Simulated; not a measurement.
Results of a calculation; reference values are marked as such.
Q: The mean radii <r> (bohr) of the occupied orbitals of an atom or ion are listed with their occupations. Code: a radial shooting solver on a logarithmic mesh with Libxc functionals. Model: Dirac Kohn-Sham, PBE, spin-unpolarised, spherical densities, finite nucleus; Fermi nuclear charge, rms radius of each element as measured or else 0.836 A^(1/3) + 0.57 fm.

| orbital | occ. | <r> |
|---|---|---|
| 1s1/2 | 2 | 0.01554 |
| 2s1/2 | 2 | 0.06465 |
| 2p1/2 | 2 | 0.05289 |
| 2p3/2 | 4 | 0.06204 |
| 3s1/2 | 2 | 0.1664 |
| 3p1/2 | 2 | 0.1569 |
| 3p3/2 | 4 | 0.1727 |
| 3d3/2 | 4 | 0.1496 |
| 3d5/2 | 6 | 0.1543 |
| 4s1/2 | 2 | 0.3380 |
| 4p1/2 | 2 | 0.3338 |
| 4p3/2 | 4 | 0.3577 |
| 4d3/2 | 3 | 0.3453 |

Name the element and its charge. Open shells, if any, fill j = l - 1/2 first.

A: Z = 84, polonium, charge +45: Po45+ in [Kr] 4d3. The 1s radius gives Z: for a bare nucleus <r> = (2 gamma + 1)/(2Z) with gamma = sqrt(1 - (Z/c)^2), 0.01536 bohr for Z = 84, and screening makes it slightly larger (0.01554 here). The occupations add up to 39, and the charge is Z minus that.

The run behind this took 0.11 s of wall time on one thread (processor not recorded).
